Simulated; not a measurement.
Reactions of `Cc1cccnc1C`.

Computed with an electronic-structure code on PBE0-D4/def2-TZVP structures; ΔE is electronic, products minus reactants. CBS: MP2 limit from def2 TZ/QZ plus the TZ coupled-cluster correction, frozen cores. This one scheme is used for every species, atoms too. For atomizations the MP2-based limit and the directly extrapolated one differ by several kJ/mol either way, and by 10 to 25 for some Ge, Se and Sn compounds, so smaller differences from it don't rank the levels. DFT in def2-TZVPP. Open shells (•) are unrestricted, without spin–orbit coupling. Spin–orbit coupling would lower the free atoms: a little for C. def2 core potentials past Kr. Bonds to As, Sn are less sure, by a few kJ/mol each and by 10 to 20 or more in all where they break to atoms, as the def2 sets lack core-valence functions. Scalar relativity is left out up to krypton. Each species was taken in one conformer, which may not be the lowest.

| reaction | CCSD(T)/CBS(def2) (kJ/mol) |
| --- | --- |
| `Cc1cccnc1C` → 7 C• + 9 H• + N• | 7654 |
| `Cc1cccnc1C` + `C1[SiH2][AsH]1` → `C[As]1C[SiH2]1` + `Cc1ccccn1` | ? |
| `Cc1cccnc1C` + `C=NC(=N)O` → `C=NC(=N)OC` + `Cc1ccccn1` | 54 |
| `Cc1cccnc1C` + H₂ → `Cc1cccnc1` + CH₄ | -50 |
| `Cc1cccnc1C` + `C=C(O)S` → `C=C(S)OC` + `Cc1cccnc1` | 59 |
| `Cc1cccnc1C` → `[CH2]` (triplet) + `Cc1cccnc1` | 453 |
| `Cc1cccnc1C` + `C[O][Sn]([OH])([F])[F]` → `C[O][Sn]([F])([F])[O]C` + `Cc1cccnc1` | 79 |
| `Cc1cccnc1C` → `[CH2]` (triplet) + `Cc1ccccn1` | ? |
| `Cc1cccnc1C` → `Cc1cccc(C)n1` | ? |
| `Cc1cccnc1C` + H₂ → `Cc1ccccn1` + CH₄ | -58 |

(1) Fill in the missing values. (An estimate is asked.)

Largest T1 diagnostic: 0.015, for `C=NC(=N)O`.

## Answers

(1) The program gave: `Cc1cccnc1C` + `C1[SiH2][AsH]1` → `C[As]1C[SiH2]1` + `Cc1ccccn1`: -1.1 kJ/mol; `Cc1cccnc1C` → `[CH2]` (triplet) + `Cc1ccccn1`: +445.6 kJ/mol; `Cc1cccnc1C` → `Cc1cccc(C)n1`: -4.6 kJ/mol.

Wall times of runs on species here (2 to 17 atoms): PBE0-D4/def2-TZVPP single point (15 runs), 0.05 to 16 s each on 2 to 4 threads, plus one NVIDIA H100 GPU for 5 of the runs; PBE0-D4/def2-TZVP vibrational analysis (11 runs), 0.15 s to 2.9 min each on 2 to 4 threads, plus one NVIDIA H100 GPU for 4 of the runs. They ran on various AMD EPYC, Arm Neoverse and Intel Xeon processors (where recorded). Some hosts and some GPUs were shared, so the times are rough. The program was a development build.
